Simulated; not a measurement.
Reactions of C3H7ClSi, SMILES `CC(C)[Si]Cl`.

Computed with an electronic-structure code on PBE0-D4/def2-TZVP structures; ΔE is electronic, products minus reactants. CCSD(T)/CBS adds triple-zeta CCSD(T) − MP2 to the extrapolated MP2 energy (def2 sets, frozen cores). This one scheme is used for every species, atoms too. Functionals use def2-TZVPP. Open shells (•) are unrestricted, without spin–orbit coupling. Spin–orbit coupling would lower the free atoms: a little for C, Cl, Si. For Ge outer-core shells are correlated without core-valence functions, so the limit isn't a true one: a few kJ/mol of doubt a bond, and 10 to 20 or more in all where bonds break to atoms. Scalar relativity is left out up to krypton. Each species was taken in one conformer, which may not be the lowest.

| reaction | CCSD(T)/CBS(def2) (kJ/mol) |
| --- | --- |
| `CC(C)[Si]Cl` → `[SiH3]C1(Cl)CC1` | 126 |
| `CC(C)[Si]Cl` → 3 C• + Cl• + 7 H• + Si• | ? |
| `CC(C)[Si]Cl` + H₂ → `CC[Si]Cl` + CH₄ | -69 |
| `CC(C)[Si]Cl` + `SBS` → `S[Si]Cl` + `CC(C)BS` | -46 |
| `CC(C)[Si]Cl` → `C[C@H]1C[Si@H]1Cl` | ? |
| `CC(C)[Si]Cl` + `CC(F)CCl` → `CC(C)[Si]F` + `CC(Cl)CCl` | -48 |
| `CC(C)[Si]Cl` + NH₃ → `CC(C)[Si]N` + HCl | 24 |
| `CC(C)[Si]Cl` + CH₃OH → `CO[Si]Cl` + `CCC` | -170 |
| `CC(C)[Si]Cl` + `Cl[SiH2][NH][GeH2][Cl]` → `C[N]([SiH2]Cl)[GeH2][Cl]` + `CC[Si]Cl` | ? |
| `CC(C)[Si]Cl` → `[SiH3][C@H]1C[C@@H]1Cl` | 126 |

Question: Fill in the missing values. (An estimate is asked.)

Answer: The calculation gave: `CC(C)[Si]Cl` → 3 C• + Cl• + 7 H• + Si•: +4484.7 kJ/mol; `CC(C)[Si]Cl` → `C[C@H]1C[Si@H]1Cl`: -13.2 kJ/mol; `CC(C)[Si]Cl` + `Cl[SiH2][NH][GeH2][Cl]` → `C[N]([SiH2]Cl)[GeH2][Cl]` + `CC[Si]Cl`: +35.8 kJ/mol.

Largest T1 diagnostic: 0.014, for `S[Si]Cl`.

Wall-clock times of runs on species here (2 to 14 atoms): PBE0-D4/def2-TZVPP single point (21 runs), 0.05 to 6.5 s each on 2 to 4 threads, plus one NVIDIA H100 GPU for 2 of the runs; PBE0-D4/def2-TZVP vibrational analysis (16 runs), 0.15 s to 3.7 min each on 2 to 4 threads. They ran on various AMD EPYC, Arm Neoverse and Intel Xeon processors (where recorded). Some hosts and some GPUs were shared, so the times are rough. The program was a development build.
